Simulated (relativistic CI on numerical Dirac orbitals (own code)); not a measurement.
Energy levels of Lv5+

Computed by Dirac-Coulomb-Breit CI, separate exchange-only KLI orbitals for each configuration, model QED, valence Slater integrals scaled by 0.85, P86 correlation energy added to each configuration (own radial code, finite nucleus).

Configuration list (outside the closed core [Rn] 5f14): 6d10 7s, 6d9 7s2, 6d10 7p, 6d10 7d, 6d9 7s 6f, 6d9 7s 7p, 6d10 7f, 6d10 8s, 6d10 6f, 6d10 8p, 6d9 7s 8s, 6d9 7s 7d, 6d10 9s, 6d10 8d, 6d9 7s 8p, 6d10 5g, 6d10 9p, 6d10 10s, 6d10 8f, 6d10 9d, 6d9 7s 9s. Double excitations out of closed p, d and f shells are left out; levels of such configurations are missing from the list, as are those of other unlisted configurations, and high levels can miss mixing partners.

The lowest level is 6d10 7s 2S_1/2, with 100 % of that term; Hund's rules for 6d10 7s give 2S with J = 1/2, in agreement.

| No. | Configuration | Term | J | E (eV) | % | Next component (%) | Landé g | Lifetime (s) |
| --- | --- | --- | --- | --- | --- | --- | --- | --- |
| 1 | 6d10 7s | 2S | 1/2 | 0.0000 | 100 |  | 2.002 |  |
| 2 | 6d9 7s2 | 2D | 5/2 | 7.1547 | 100 |  | 1.200 | 1.20e-02 |
| 3 | 6d9 7s2 | 2D | 3/2 | 12.4951 | 100 |  | 0.799 | 4.25e-04 |
| 4 | 6d10 7p | 2P° | 1/2 | 12.9576 | 98 | 1 6d9 7s 7p 2P° | 0.664 | 6.06e-10 |
| 5 | 6d9 7s 7p | 4P° | 5/2 | 17.9185 | 43 | 30 4D° | 1.380 | 1.16e-08 |
| 6 | 6d9 7s 7p | 4F° | 7/2 | 19.3826 | 42 | 34 2F° | 1.250 | 9.65e-10 |
| 7 | 6d9 7s 7p | 2F° | 5/2 | 19.8106 | 42 | 25 4F° | 1.079 | 1.23e-09 |
| 8 | 6d9 7s 7p | 2P° | 3/2 | 19.8886 | 29 | 26 4D° | 1.183 | 7.42e-10 |
| 9 | 6d9 7s 7p | 4F° | 3/2 | 23.5093 | 74 | 17 2D° | 0.552 | 1.30e-09 |
| 10 | 6d10 7p | 2P° | 3/2 | 24.5154 | 88 | 6 6d9 7s 7p 2D° | 1.302 | 1.72e-10 |
| 11 | 6d9 7s 7p | 2F° | 5/2 | 25.2069 | 45 | 31 4F° | 1.003 | 8.58e-10 |
| 12 | 6d9 7s 7p | 4D° | 1/2 | 25.7796 | 60 | 28 2P° | 0.469 | 1.56e-10 |
| 13 | 6d9 7s 7p | 2P° | 3/2 | 25.8500 | 30 | 21 2D° | 1.222 | 1.18e-10 |
| 14 | 6d9 7s 7p | 4F° | 9/2 | 29.6734 | 100 |  | 1.334 | 1.09e-04 |
| 15 | 6d9 7s 7p | 2D° | 5/2 | 30.6681 | 42 | 32 4P° | 1.348 | 5.23e-10 |
| 16 | 6d9 7s 7p | 4D° | 7/2 | 30.7477 | 67 | 23 2F° | 1.344 | 6.63e-09 |
| 17 | 6d9 7s 7p | 2P° | 3/2 | 30.9414 | 35 | 35 4P° | 1.323 | 1.18e-10 |
| 18 | 6d9 7s 7p | 2P° | 1/2 | 31.3344 | 78 | 18 4P° | 1.003 | 6.52e-11 |
| 19 | 6d9 7s 7p | 2F° | 7/2 | 32.4312 | 75 | 20 4F° | 1.170 | 3.90e-11 |
| 20 | 6d9 7s 7p | 2P° | 3/2 | 32.5284 | 68 | 23 2D° | 1.197 | 2.79e-11 |
| 21 | 6d9 7s 7p | 2D° | 5/2 | 33.0965 | 65 | 20 2F° | 1.150 | 3.71e-11 |
| 22 | 6d9 7s 7p | 4P° | 1/2 | 35.0805 | 71 | 19 4D° | 1.969 | 5.99e-10 |
| 23 | 6d9 7s 7p | 4D° | 3/2 | 35.8213 | 46 | 26 4P° | 1.262 | 4.00e-10 |
| 24 | 6d9 7s 7p | 2F° | 7/2 | 36.1337 | 62 | 28 4F° | 1.186 | 2.13e-09 |
| 25 | 6d9 7s 7p | 4D° | 5/2 | 36.1858 | 31 | 25 4F° | 1.160 | 4.78e-10 |
| 26 | 6d9 7s 7p | 2F° | 5/2 | 37.7429 | 39 | 34 6d10 6f 2F° | 0.953 | 6.40e-11 |
| 27 | 6d9 7s 7p | 2P° | 1/2 | 37.9003 | 81 | 18 4D° | 0.560 | 3.45e-11 |
| 28 | 6d10 8s | 2S | 1/2 | 38.1732 | 99 | 1 6d9 7s 7d 2S | 2.001 | 9.06e-11 |
| 29 | 6d10 7d | 2D | 3/2 | 38.5573 | 99 |  | 0.799 | 5.58e-11 |
| 30 | 6d9 7s 7p | 2D° | 3/2 | 38.5892 | 73 | 15 2P° | 0.890 | 3.38e-11 |

Energies count from the lowest computed level; ° marks odd parity; lifetimes are radiative, by E1, M1, E2 decay to levels of this space only.

The mean weight of the leading LS term, summed over parents, in these 30 levels is 66 %, and that of the leading jj configuration (from the same eigenvectors) 95 %, so jj coupling describes them better and the LS labels are nominal.

At this charge configurations can still be misplaced by up to about 7 % of their energy. Levels and lines within the n = 5 or 6 shells can be off by up to 10 % or somewhat more, and those that change n by about 2 %, since core polarisation is missing.

LS names give the leading component of a level, which can be under half, so a name can repeat, a term be missing and a line seem to break the LS rules.

Cost: the run behind this took 4.9 s of wall time on one thread of Intel Xeon Platinum 8375C (Ice Lake). The host was shared with other jobs, which can slow a run.
